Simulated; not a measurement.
Reactions of C$_{3}$H$_{6}$FNO, SMILES `C=C(N)OCF`.

Program: an electronic-structure code. Geometries: PBE0-D4/def2-TZVP. ΔE: electronic, gas phase. CCSD(T)/CBS is the MP2 limit (def2-TZVPP, def2-QZVPP) plus CCSD(T) − MP2 in def2-TZVPP, frozen cores. This one scheme is used for every species, atoms too. For atomizations the MP2-based limit and the directly extrapolated one differ by several kJ/mol either way, and by 10 to 25 for some Ge, Se and Sn compounds, so smaller differences from it don't rank the levels. Double bonds are as drawn, so ΔE can hold a change between cis and trans. Functionals use def2-TZVPP. B3LYP here is the variant with VWN-RPA as its local correlation; programs differ in this. No spin–orbit coupling; open shells (•) take unrestricted orbitals. Spin–orbit coupling would lower the free atoms: a little for C, F, O. Elements past krypton have def2 core potentials. For Te outer-core shells are correlated without core-valence functions, so the limit isn't a true one: a few kJ/mol of doubt a bond, and 10 to 20 or more in all where bonds break to atoms. One conformer a species, not always the lowest.

```
                                           reaction  B3LYP-D4 (kJ/mol)  PBE0-D4 (kJ/mol)  ωB97M-V (kJ/mol)  MP2/CBS(def2) (kJ/mol)  CCSD(T)/CBS(def2) (kJ/mol)
           `C=C(N)OCF` → 3 C• + F• + 6 H• + N• + O•               4783              4807              4794                    4878                        4766
`C=C(N)OCF` + `C[SiH2]O` → `C[SiH2]OCF` + `C=C(N)O`                -12               -13               -12                      -9                          -8
                        `C=C(N)OCF` → `CC(F)C(=N)O`                -68               -72               -74                     -78                         -76
              `C=C(N)OCF` + H₂O → `C=C(O)OCF` + NH₃                 12                10                 9                      17                          14
                          `C=C(N)OCF` → `C=NC(F)OC`                 33                38                32                      35                          29
          `C=C(N)OCF` + `CBC` → `CBCCF` + `C=C(N)O`                -19               -25               -23                     -28                         -24
                        `C=C(N)OCF` → `C/N=C(\F)OC`                -23               -25               -23                     -20                         -19
                        `C=C(N)OCF` → `NC/C(O)=C\F`                 11                 5                 7                       6                           5
         `C=C(N)OCF` + H₂Te → `C=C(N)[TeH]` + `OCF`                -16               -16               -12                     -38                         -25
                           `C=C(N)OCF` → `CN1COC1F`                 55                36                40                      43                          43
```

Largest T1 diagnostic: 0.013, for `CC(F)C(=N)O`.

Wall-clock times of runs on species here (3 to 13 atoms): PBE0-D4/def2-TZVPP single point (17 runs), 0.2 to 4.2 s each on 2 to 4 threads; B97M-V/def2-TZVPP single point (10 runs), 0.55 to 19 s each on 2 to 4 threads; CCSD(T)/def2-QZVPP single point (4 runs), 1.4 to 12 s each on 2 threads, plus one NVIDIA H100 GPU for one of the runs; PBE0-D4/def2-TZVP relaxation (17 runs), 0.8 to 53 s each on 2 to 4 threads; MP2/def2-QZVPP single point (13 runs), 4.3 to 36 s each on 2 to 4 threads; CCSD(T)/def2-TZVPP single point (17 runs), 0.3 s to 6.1 min each on 2 to 4 threads. They ran on various AMD EPYC, Arm Neoverse and Intel Xeon processors (where recorded). Some hosts and some GPUs were shared, so the times are rough. The program was a development build.
